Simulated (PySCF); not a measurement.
Species: Cu(acnac)(C2Me2) (`CC1=CC(C)=[NH]->[Cu]2([O]1)<-[C](C)#[C]->2C`). The columns A, B, C and D hold Mulliken, IAO, Hirshfeld and ESP-fitted charges (e) of one PBE0/pcSseg-1 (pcSseg-2 on Cu) density (PySCF), in a shuffled order. Coordinates in Å (PBE0-D3(BJ)/def2-SVP); the density's dipole moment is (-1.90, -0.09, 0.65) D.

```
atom       x       y       z       A       B       C       D
 Cu1  -0.491  -0.716   0.051  +0.544  +0.393  +0.883  +0.320
  O2   1.310  -0.324  -0.593  -0.602  -0.525  -0.617  -0.263
  C3   1.805   0.841  -0.549  +0.286  +0.807  +0.331  +0.110
  C4   3.204   0.985  -1.104  -0.263  -0.693  -0.449  -0.126
  C5   1.181   1.993  -0.047  -0.307  -0.956  -0.376  -0.160
  C6  -0.120   2.078   0.504  +0.146  +0.746  +0.200  +0.079
  C7  -0.562   3.444   0.967  -0.221  -0.652  -0.433  -0.114
  N8  -0.945   1.062   0.626  -0.660  -0.764  -0.615  -0.248
  H9   3.206   1.644  -1.987  +0.134  +0.183  +0.152  +0.046
 H10   3.882   1.431  -0.362  +0.131  +0.181  +0.150  +0.046
 H11   3.583  -0.003  -1.396  +0.124  +0.167  +0.154  +0.041
 H12   1.756   2.920  -0.085  +0.066  +0.251  +0.130  +0.025
 H13   0.152   3.855   1.696  +0.141  +0.182  +0.157  +0.050
 H14  -1.558   3.415   1.432  +0.110  +0.151  +0.136  +0.043
 H15  -0.595   4.143   0.117  +0.143  +0.183  +0.158  +0.050
 H16  -1.828   1.333   1.046  +0.161  +0.333  +0.243  +0.098
 C17  -1.776  -2.211   0.266  -0.255  -0.109  -0.186  -0.074
 C18  -3.126  -2.182   0.841  -0.178  -0.423  -0.417  -0.099
 C19  -0.733  -2.638  -0.277  -0.211  +0.055  -0.173  -0.066
 C20   0.288  -3.478  -0.909  -0.162  -0.477  -0.417  -0.097
 H21  -3.785  -1.515   0.264  +0.144  +0.150  +0.164  +0.056
 H22  -3.572  -3.188   0.844  +0.140  +0.171  +0.160  +0.055
 H23  -3.108  -1.809   1.876  +0.144  +0.150  +0.164  +0.056
 H24   0.043  -4.546  -0.805  +0.138  +0.173  +0.157  +0.054
 H25   1.276  -3.288  -0.466  +0.157  +0.160  +0.175  +0.058
 H26   0.371  -3.239  -1.980  +0.150  +0.163  +0.171  +0.060
```

Task: Which column most likely holds the ESP-fitted charges?

Result: B. Σ q r misses the density's dipole by 0.03 D (B), 0.80 D (C), 0.84 D (D), 1.42 D (A). Charges fitted to the outside potential are the only set here that is tied to the molecule's multipoles.

Task: And the Hirshfeld charges?

Result: D. The mean sizes are 0.096 e (D), 0.220 e (A), 0.283 e (C), 0.354 e (B), and Hirshfeld charges are commonly the smallest of these schemes.

As computed, A = Mulliken, B = ESP-fitted, C = IAO, D = Hirshfeld. Hydrogens on carbon: Mulliken +0.07 to +0.16, ESP-fitted +0.15 to +0.25, IAO +0.13 to +0.17, Hirshfeld +0.03 to +0.06 e.

The IAO scheme projects the occupied orbitals on a minimal set of polarised atomic orbitals and counts the electrons in each atom's part of it. The Mulliken scheme counts on each atom the diagonal of the density matrix times the overlap matrix over that atom's basis functions.

Isolated species at its PBE0-D3(BJ)/def2-SVP geometry, gas phase.

Time and hardware: the PBE0/pcSseg-1 Cu:pcSseg-2 NMR shielding run behind this (26 atoms in its input) took 2.1 min of wall time on 2 threads of AMD EPYC 7R43, with a peak memory of 2.5 GiB. The host was shared, so the time is rough.
